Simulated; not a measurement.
Reactions of C2H9PSi (`C[SiH](C)P`).

Program: an electronic-structure code. Geometries: PBE0-D4/def2-TZVP. ΔE: electronic, gas phase. CCSD(T)/CBS adds triple-zeta CCSD(T) − MP2 to the extrapolated MP2 energy (def2 sets, frozen cores). This one scheme is used for every species. DFT in def2-TZVPP. B3LYP here is the variant with VWN-RPA as its local correlation; programs differ in this. def2 core potentials past Kr. For I, Se outer-core shells are correlated without core-valence functions, which leaves a few kJ/mol of doubt a bond. Scalar relativity is left out up to krypton. One conformer a species, not always the lowest.

```json
{"reaction": "`C[SiH](C)P` + PH₃ → `PP` + `C[SiH2]C`", "MP2/CBS(def2) (eV)": "0.24", "B3LYP-D4 (eV)": "0.22", "CCSD(T)/CBS(def2) (eV)": "0.24"}
{"reaction": "`C[SiH](C)P` + `[SeH][SiH2][SeH]` → `P[Se][SiH2][SeH]` + `C[SiH2]C`", "MP2/CBS(def2) (eV)": "0.01", "B3LYP-D4 (eV)": "0.02", "CCSD(T)/CBS(def2) (eV)": "0.05"}
{"reaction": "`C[SiH](C)P` + `F[SiH3]` → `F[SiH2]P` + `C[SiH2]C`", "MP2/CBS(def2) (eV)": "0.08", "B3LYP-D4 (eV)": "0.04", "CCSD(T)/CBS(def2) (eV)": "0.05"}
{"reaction": "`C[SiH](C)P` + HI → `C[SiH](C)I` + PH₃", "MP2/CBS(def2) (eV)": "-0.91", "B3LYP-D4 (eV)": "-0.76", "CCSD(T)/CBS(def2) (eV)": "-0.82"}
{"reaction": "`C[SiH](C)P` + H₂O → `C[SiH](O)P` + CH₄", "MP2/CBS(def2) (eV)": "-0.99", "B3LYP-D4 (eV)": "-1.05", "CCSD(T)/CBS(def2) (eV)": "-0.98"}
{"reaction": "`C[SiH](C)P` + dimethylamine → `CN(C)[SiH](C)C` + PH₃", "MP2/CBS(def2) (eV)": "-0.31", "B3LYP-D4 (eV)": "-0.32", "CCSD(T)/CBS(def2) (eV)": "-0.29"}
{"reaction": "`C[SiH](C)P` → `C[Si]C` + PH₃", "MP2/CBS(def2) (eV)": "2.83", "B3LYP-D4 (eV)": "2.57", "CCSD(T)/CBS(def2) (eV)": "2.64"}
{"reaction": "`C[SiH](C)P` + `[OH][Al]1[CH2][NH]1` → `C[O][Al]1[CH2][NH]1` + `C[SiH2]P`", "MP2/CBS(def2) (eV)": "1.20", "B3LYP-D4 (eV)": "1.00", "CCSD(T)/CBS(def2) (eV)": "1.11"}
{"reaction": "`C[SiH](C)P` + `O[SiH]1[CH2][AlH]1` → `C[SiH](O)P` + `C[SiH]1[CH2][AlH]1`", "MP2/CBS(def2) (eV)": "-0.07", "B3LYP-D4 (eV)": "-0.06", "CCSD(T)/CBS(def2) (eV)": "-0.07"}
{"reaction": "`C[SiH](C)P` + H₂ → `C[SiH2]P` + CH₄", "MP2/CBS(def2) (eV)": "-0.18", "B3LYP-D4 (eV)": "-0.28", "CCSD(T)/CBS(def2) (eV)": "-0.24"}
```

Largest T1 diagnostic: 0.014, for `PP`.

Wall-clock times of runs on species here (2 to 19 atoms): PBE0-D4/def2-TZVPP single point (22 runs), 0.05 to 19 s each on 2 to 4 threads, plus one NVIDIA H100 GPU for one of the runs; B3LYP-D4/def2-TZVPP single point (22 runs), 0.1 to 24 s each on 2 to 4 threads, plus one NVIDIA H100 GPU for one of the runs; CCSD(T)/def2-TZVPP single point (22 runs), 0.1 s to 7 min each on 2 to 4 threads, plus one NVIDIA H100 GPU for one of the runs; PBE0-D4/def2-TZVP vibrational analysis (19 runs), 0.15 s to 7.7 min each on 2 to 4 threads. They ran on various AMD EPYC, Arm Neoverse and Intel Xeon processors (where recorded). Some hosts and some GPUs were shared, so the times are rough. The program was a development build.
